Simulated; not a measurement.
`C/C([SiH3])=C\F` + CH₃SH → `CS[SiH3]` + `C/C=C\F`  (ligand exchange at the Si–C bond)

Computed with an electronic-structure code on PBE0-D4/def2-TZVP structures; ΔE is electronic, products minus reactants. CCSD(T)/CBS is the MP2 limit (def2-TZVPP, def2-QZVPP) plus CCSD(T) − MP2 in def2-TZVPP, frozen cores. This one scheme is used for every species. Double bonds are as drawn, so ΔE can hold a change between cis and trans. DFT in def2-TZVPP.

`C/C([SiH3])=C\F`:

Z-matrix (Å, degrees):
```
C
C 1 1.499
H 1 1.094 2 110.7
H 1 1.090 2 111.9 3 -120.9
H 1 1.094 2 110.7 3 118.2
Si 2 1.860 1 120.3 3 -58.9
C 2 1.326 1 122.7 3 121.1
H 6 1.488 2 110.3 1 59.3
H 6 1.488 2 110.3 1 -59.5
H 6 1.486 2 109.6 1 179.9
F 7 1.341 2 122.8 1 0.0
H 7 1.084 2 125.8 1 180.0
```

CH₃SH:

```xyz
6

C     0.311    0.058    0.376
S    -1.237   -0.442   -0.409
H     1.160   -0.491   -0.029
H     0.209   -0.189    1.433
H     0.477    1.131    0.285
H    -0.919   -0.067   -1.657
```

`CS[SiH3]`:

```xyz
9

C    -1.399    0.515   -0.315
S    -0.207   -0.542   -1.186
Si    1.362   -0.534    0.247
H    -1.697    0.071    0.635
H    -2.275    0.596   -0.957
H    -0.991    1.512   -0.148
H     2.447   -1.374   -0.315
H     0.903   -1.092    1.548
H     1.858    0.848    0.491
```

`C/C=C\F`:

Z-matrix (Å, degrees):
```
C
C 1 1.489
H 1 1.094 2 110.9
H 1 1.094 2 110.9 3 118.6
H 1 1.090 2 111.5 3 -120.7
C 2 1.320 1 125.7 3 120.9
H 2 1.085 1 118.7 3 -59.1
F 6 1.342 2 122.5 1 -0.0
H 6 1.083 2 125.4 1 180.0
```

Problem. Is it downhill or uphill in electronic energy at CCSD(T)/CBS, and by how much? (Best estimate.)

Solution. Computed: Downhill: ΔE = -51.1 kJ/mol.

Problem. What do these levels give: PBE-D4, ωB97X-V, ωB97M-V, PBE, r2SCAN, PBE0, HF/def2-TZVPP, MP2/def2-TZVPP, SCS-MP2/def2-TZVPP, CCSD/def2-TZVPP, HF/def2-QZVPP, HF/CBS(def2)? (Estimate.)

Solution. The program gave: PBE-D4 -51.8, ωB97X-V -50.3, ωB97M-V -50.1, PBE -52.9, r2SCAN -53.1, PBE0 -53.8, HF/def2-TZVPP -54.4, MP2/def2-TZVPP -49.6, SCS-MP2/def2-TZVPP -49.0, CCSD/def2-TZVPP -48.8, HF/def2-QZVPP -54.1, HF/CBS(def2) -54.1 kJ/mol.

Largest T1 diagnostic among the species: 0.012.

In def2-TZVPP, CCSD(T) changes the Hartree–Fock value by +6.3 kJ/mol (the triples alone add +0.7 kJ/mol) and MP2 changes it by +4.8 kJ/mol.

Wall-clock times of runs on species here (6 to 12 atoms): PBE-D4/def2-TZVPP single point (4 runs), 0.4 to 2.6 s each on 2 to 4 threads; B97M-V/def2-TZVPP single point (2 runs), 0.9 to 4.4 s each on 4 threads; wB97M-V/def2-TZVPP single point (4 runs), 1.1 to 12 s each on 2 to 4 threads; PBE0-D4/def2-TZVP relaxation (4 runs), 2.7 to 19 s each on 2 to 4 threads; MP2/def2-QZVPP single point (3 runs), 6.5 to 25 s each on 2 to 4 threads; CCSD(T)/def2-TZVPP single point (4 runs), 1.4 s to 3 min each on 2 to 4 threads. They ran on various Arm Neoverse and Intel Xeon processors (where recorded). Some hosts were shared with other jobs. The program was a development build.
